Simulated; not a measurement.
The mean radii <r> (bohr) of the occupied orbitals of an atom or ion are listed with their occupations. Method: Dirac Kohn-Sham, exchange-only PBE, spin-unpolarised, spherical densities, finite nucleus; Fermi nuclear charge, rms radius of each element as measured or else 0.836 A^(1/3) + 0.57 fm; computed with a radial shooting solver on a logarithmic mesh with Libxc functionals.

| orbital | occ. | <r> |
|---|---|---|
| 1s1/2 | 2 | 0.01162 |
| 2s1/2 | 2 | 0.04784 |
| 2p1/2 | 2 | 0.03804 |
| 2p3/2 | 4 | 0.04974 |
| 3s1/2 | 2 | 0.1253 |
| 3p1/2 | 2 | 0.1169 |
| 3p3/2 | 4 | 0.1377 |
| 3d3/2 | 4 | 0.1180 |
| 3d5/2 | 6 | 0.1240 |
| 4s1/2 | 2 | 0.2699 |
| 4p1/2 | 2 | 0.2664 |
| 4p3/2 | 4 | 0.3058 |
| 4d3/2 | 4 | 0.2988 |
| 4d5/2 | 6 | 0.3099 |
| 4f5/2 | 6 | 0.2914 |
| 4f7/2 | 8 | 0.2967 |
| 5s1/2 | 2 | 0.5430 |
| 5p1/2 | 2 | 0.5567 |
| 5p3/2 | 4 | 0.6341 |
| 5d3/2 | 4 | 0.6796 |
| 5d5/2 | 6 | 0.7030 |
| 6s1/2 | 2 | 1.065 |
| 6p1/2 | 1 | 1.122 |
| 5f5/2 | 6 | 0.8244 |
| 5f7/2 | 1 | 0.8370 |

Name the element and its charge. Open shells, if any, fill j = l - 1/2 first.

Answer. Z = 102, nobelium, charge +14: No14+ in [Hg] 5f7 6p1. The 1s radius gives Z: for a bare nucleus <r> = (2 gamma + 1)/(2Z) with gamma = sqrt(1 - (Z/c)^2), 0.01145 bohr for Z = 102, and screening makes it slightly larger (0.01162 here). The occupations add up to 88, and the charge is Z minus that.

The run behind this took 0.2 s of wall time on one thread (processor not recorded).
